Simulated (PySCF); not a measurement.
Structure revision by computed shifts

A compound C₇H₁₅NSi gives the data below (simulated from a calculation) and was assigned the structure `[SiH3]N[C@H]1[C@H]2CC[C@@H]1CC2`.

¹³C{¹H} NMR (computed): δ 65.2 (C), 43.0 (CH2), 41.3 (CH2, 2C), 40.7 (CH), 34.0 (CH2, 2C).

¹H NMR (500 MHz, computed): δ 4.66 (s, 3H), 2.10 (m, 1H), 1.92 (m, 2H), 1.75 (m, 2H), 1.42 (m, 2H), 1.38 (m, 2H), 1.29 (m, 2H), 0.17 (br s, 1H).

Non-relativistic Hamiltonian, fast rotation and ring inversion assumed for equivalent nuclei, isolated molecule, one computed conformer. Geometry from GFN2-xTB; NMR shieldings at PBE0/pcSseg-1/GIAO; PySCF 2.14.

δ = σ(ref) − σ, references computed at the same level: TMS for ¹H and ¹³C.

Task: Compare with the shifts computed for the proposed structure, pairing carbons in order of shift.

Result: Numbering as in the mapped SMILES `[SiH3:1][NH:2][C@H:3]1[C@H:4]2[CH2:5][CH2:6][C@@H:7]1[CH2:8][CH2:9]2` (H(Xn): hydrogen on atom n).

```tsv
atom	computed for proposal	given list	difference
C3	66.6	65.2	+1.4
C4	43.2	43.0	+0.2
C7	43.2	41.3	+1.9
C8	30.9	41.3	-10.4
C9	30.9	40.7	-9.8
C5	28.8	34.0	-5.2
C6	28.8	34.0	-5.2
```

The rms difference is 6.1 ppm and the largest -10.4 ppm at C8 (sp3 CH2 in a ring). The proposal also would give 4 carbon signals, not 5. The carbon types in order of shift don't match either: CH, CH, CH, CH2, CH2, CH2, CH2 for the proposal against C, CH2, CH2, CH2, CH, CH2, CH2 in the data. The proposal doesn't fit.

Task: Which isomer fits?

Result: SMILES [SiH3]N[C@]12CC[C@H](CC1)C2.

- Carbon types of the structure: 1 × C, 1 × CH, 5 × CH2, leaving 4 H on heteroatoms.
- δC 65.2: fully substituted sp3 carbon bonded to N; pulled downfield by the heteroatom.
- δC 43.0, 41.3, 34.0: sp3 CH2 in a ring; a saturated carbon with 2 carbon neighbours and no heteroatom attached.
- δH 1.92, 1.75, 1.42, 1.38, 1.29: hydrogen on an sp3 CH2 in a ring.
- δH 0.17: hydrogen on a nitrogen bonded to C, Si; exchangeable, gas-phase position.

Other isomers checked: C#C[C@@](C)([SiH2]C)N(C)C (rms 24.0 ppm); C=C[C@@]1(N(C)C)[SiH2][C@@H]1C (rms 41.8 ppm).

The data come from this structure; uniqueness wasn't tested.

Exchangeable OH/NH protons stand at their gas-phase positions; hydrogen bonding in a real sample shifts them, mostly to higher δ. Shifts are as computed. Against solution values, carbons near 30 ppm lie about +3 ppm off and those near 130 ppm about +5 ppm. Of 1211 compounds with measured shifts, 218 miss one by over three times the rms of a fit or turn the order of signals round; such compounds aren't used in these exercises. Multiplicities follow the n + 1 count of equivalent neighbours, as no J values were calculated; m marks all less simple cases, F and P coupling included.

Cost: 4 timed runs behind this (PBE0/pcSseg-1 NMR shielding; inputs of 24 atoms) took 51 s to 3.7 min of wall time each, on one thread of various Arm Neoverse and Intel Xeon processors. The hosts were shared, so the times are rough.
